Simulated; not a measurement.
The multiplicity was assumed; other spin states weren't computed. def2 core potentials replace the inner electrons of Y. The geometry has D8h symmetry (within 0.05 Å) and had no frequency check at the DFT level, so a distortion to lower symmetry isn't ruled out.

B3LYP has the VWN-RPA correlation part, as in Gaussian. 

Y2B8 inverse sandwich (charge 0, multiplicity 3)

Method: the program with B3LYP-D3(BJ)/def2-SVPD // PBE-D3(BJ)/def2-SVP.

The highest occupied spin orbital is -4.53 eV, the dipole moment is 0.00 D and the total energy is -275.2543 Ha. The cost is very roughly 70 core-seconds.

```xyz
10

Y      0.0028     0.0034     1.6447
Y     -0.0028    -0.0034    -1.6447
B      2.0433    -0.0023    -0.0036
B      1.4465     1.4432    -0.0055
B      0.0023     2.0433    -0.0042
B     -1.4432     1.4465    -0.0005
B     -2.0433     0.0024     0.0035
B     -1.4465    -1.4432     0.0054
B     -0.0023    -2.0433     0.0042
B      1.4432    -1.4465     0.0005
```
Charge 0, spin multiplicity 3.
